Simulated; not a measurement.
Am III, configuration [Rn] 5f6 7s1 (not the ground configuration).

Calculated with a radial shooting solver on a logarithmic mesh with Libxc functionals: scalar-relativistic Kohn-Sham, r2SCAN, spin-unpolarised, spherical densities, finite nucleus; meta-GGA in the generalised Kohn-Sham scheme; Fermi nuclear charge, rms radius 5.9048 fm.

Energy parts (eV):
| part | energy |
|---|---|
| total | -826379.01 |
| kinetic | 984061.92 |
| electron-nucleus | -2101293.27 |
| Hartree | 304452.49 |
| exchange-correlation | -13600.16 |

Orbitals (lengths in bohr, moments of r in powers of bohr; r(max) is where P^2 peaks):
| orbital | occ. | eigenvalue (eV) | r(max) |
|---|---|---|---|
| 1s | 2 | -125558.2 | 0.007661 |
| 2s | 2 | -23822.77 | 0.04594 |
| 2p | 6 | -19575.90 | 0.03961 |
| 3s | 2 | -6107.272 | 0.1302 |
| 3p | 6 | -4933.400 | 0.1338 |
| 3d | 10 | -3959.717 | 0.1097 |
| 4s | 2 | -1608.333 | 0.2896 |
| 4p | 6 | -1224.059 | 0.3108 |
| 4d | 10 | -851.8905 | 0.3136 |
| 4f | 14 | -464.4955 | 0.2714 |
| 5s | 2 | -377.5644 | 0.5979 |
| 5p | 6 | -257.2232 | 0.6646 |
| 5d | 10 | -133.2821 | 0.7456 |
| 5f | 6 | -21.1339 | 0.9455 |
| 6s | 2 | -70.5620 | 1.264 |
| 6p | 6 | -41.3452 | 1.509 |
| 7s | 1 | -16.1340 | 3.064 |

The highest occupied level is 7s at -16.134 eV. The electron density at the nucleus is 8.749e+06 e/bohr^3 (large components only). Summed over all electrons, <r^2> = 64.01 bohr^2, which gives a Langevin (diamagnetic) susceptibility term of -50.7 x 10^-6 cm^3/mol. The density falls to 0.001 e/bohr^3 at r = 4.31 bohr.

Cost: the run behind this took 0.17 s on one thread (processor not recorded).
